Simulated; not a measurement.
Saddle point of C₂H₁₁AsSi, closed shell (C₂H₈Si (C[SiH2]C) + AsH₃ → CH₇AsSi ([CH3][SiH2][AsH2]) + CH₄; bonds formed: Si1–As7, C2–H6; bonds broken: Si1–C2, H6–As7), PBE0-D4/def2-TZVP structure:

Si1  (-0.708, -0.222, -0.619)
C2  (0.827, -1.485, 0.251)
H3  (-0.551, -1.186, -1.774)
H4  (-2.077, -0.520, -0.136)
C5  (-0.214, 1.404, -1.381)
H6  (0.222, -0.439, 0.781)
As7  (-0.625, 1.132, 1.829)
H8  (0.270, -2.412, 0.124)
H9  (1.352, -1.508, 1.212)
H10  (1.549, -1.329, -0.549)
H11  (0.853, 1.578, -1.215)
H12  (-0.761, 2.242, -0.947)
H13  (-0.383, 1.363, -2.461)
H14  (-0.618, -0.022, 2.830)
H15  (0.863, 1.403, 2.055)
(Å)

Energies are electronic, without zero-point energy. Barriers and step energies count from the start structure reached by relaxing down the imaginary mode; all methods use the PBE0-D4 structures, on which another method's saddle can fall below an end. Basis: def2-TZVPP, with def2-QZVPP for the basis limit; cores frozen in the correlated methods. Filled d shells of the heavier atoms are correlated. The def2 sets are not built for correlating such inner shells, so the correlated values are less sure here. B3LYP uses VWN-RPA correlation. Extrapolation: Hartree–Fock as exp(−7.88 √X), correlation as X^−2.97.

```tsv
method	barrier (kcal/mol)	step energy (kcal/mol)
SPW92	50.25	-7.64
PBE-D4	56.27	-9.26
BLYP-D4	?	-8.20
r2SCAN-D4	60.35	-8.71
B97M-V	66.02	-7.22
PBE0-D4	61.03	-8.99
B3LYP-D4	?	-8.10
r2SCAN0-D4	63.46	-8.63
BHLYP-D4	71.49	-7.88
CAM-B3LYP-D4	69.54	-7.11
wB97X-V	?	-7.51
wB97M-V	67.04	-7.16
B2PLYP	67.91	-8.23
PBE-QIDH	65.07	-8.62
RPA on PBE	68.58	-7.23
HF	86.71	-7.42
MP2	65.38	-8.41
CCSD	71.49	-7.57
CCSD(T)	68.02	-7.82
```

**Question.** Fill in the withheld barriers. (To be estimated.)

**Answer.** By the calculation: BLYP-D4 62.04; B3LYP-D4 65.69; wB97X-V 69.05 kcal/mol. Each is the energy of the saddle less that of the start structure, by the same method.

For comparison, the barrier by CCSD(T) at an estimated basis limit (MP2 extrapolated from triple and quadruple zeta, plus CCSD(T) − MP2 in triple zeta) is 65.99 kcal/mol.

No T1 diagnostic of these runs exceeds 0.012.

Labels in which every atom is bracketed show which atoms are joined, not bond orders.

For scale, one of the runs: CCSD(T)/def2-TZVPP, 306 basis functions, launched by `dft run in.yaml --threads 8 --pin off --events-out ev --progress --plain --max-ram 19148MiB`. Time: 4.9 min of wall clock on 8 CPU threads of an Arm Neoverse V2; the host was shared. Peak host memory: 10 GiB.
